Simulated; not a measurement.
The numbers below are computed, except where a source is named.
Correlation energies from several functionals, in hartree. Species: Fr7+ [Hg]; Am [Rn] 5f7 7s2; Ca5+ [Ne] 3s2 3p3. Code: a radial shooting solver on a logarithmic mesh with Libxc functionals. Model: non-relativistic Kohn-Sham, r2SCAN, spin-polarised, spherical densities, point nucleus; meta-GGA in the generalised Kohn-Sham scheme. Every spin shell is full or empty, so the densities are truly spherical. Functionals are evaluated on that one density, not self-consistently.

PW92: Fr7+ -8.7463; Am -10.015; Ca5+ -1.2910
VWN5: Fr7+ -8.7813; Am -10.055; Ca5+ -1.2977
PZ: Fr7+ -8.7565; Am -10.019; Ca5+ -1.2838
Wigner: Fr7+ -4.3749; Am -5.0404; Ca5+ -0.71998
P86: Fr7+ -5.7571; Am -6.7033; Ca5+ -0.67277
TPSS: Fr7+ -5.1197; Am -5.9714; Ca5+ -0.58803
revTPSS: Fr7+ -5.1563; Am -6.0195; Ca5+ -0.60060
SCAN: Fr7+ -5.1354; Am -6.0365; Ca5+ -0.58219
r2SCAN: Fr7+ -5.1509; Am -6.0478; Ca5+ -0.58809
B95: Fr7+ -6.4442; Am -7.4540; Ca5+ -0.71681

Timing: 3 timed runs behind this took 0.19 to 1.2 s of wall time each, on one thread (processor not recorded).
